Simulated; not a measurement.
All-electron atom: Bi3+ in [Xe] 4f14 5d9 6s2 6p1 (not the ground configuration). All-electron calculation, Dirac Kohn-Sham, BLYP, spin-unpolarised, spherical densities, point nucleus; open shells are shared between the two j in proportion to 2j + 1. Program: a radial shooting solver on a logarithmic mesh with Libxc functionals.

Normalised radial functions P(r) = r R(r) (large component), r in bohr:

```
   r/bohr * 5p1/2, o 5d3/2, + 6p1/2 (the largest magnitude, 1.24, reaches the edge; | marks zero, & curves that meet)
 0.002139                             &*
 0.002946                             &*
 0.004025                             &*
 0.005543                             o+*
 0.007573                             o+ *
  0.01043                             o+  *
  0.01425                             o +  *
  0.01962                             |o+    *
   0.0268                             |o +   *
  0.03691                             |  &   *
  0.05043                             |+  *o
  0.06945                           *+|      o
  0.09487                    *     +  |       o
   0.1307                   *     +   |     o
   0.1785                            *&
   0.2458                    o        |   +       *
   0.3358                 o           |    +        *
   0.4625                         o & |
   0.6369       *             +       |          o
   0.8701  *                    +     |                     o
    1.198            *                |    +               o
    1.637                       *     |             o+
    2.254                            *|     o         +
     3.08                             *o        +
    4.241                             &   +
    5.794                             &+
    7.979                             &
     10.9                             &
```

5p1/2: eigenvalue -147.84 eV, 3 radial nodes at r = 0.0620, 0.184, 0.448 bohr, <r> = 0.881 bohr, 90 % of the charge inside 1.27 bohr. 5d3/2: eigenvalue -61.441 eV, 2 radial nodes at r = 0.177, 0.504 bohr, <r> = 1.18 bohr, 90 % of the charge inside 1.75 bohr. 6p1/2: eigenvalue -32.069 eV, 4 radial nodes at r = 0.0619, 0.182, 0.434, 1.05 bohr, <r> = 2.26 bohr, 90 % of the charge inside 3.25 bohr.

The calculation behind this needed 0.28 s of wall time on one thread (processor not recorded).
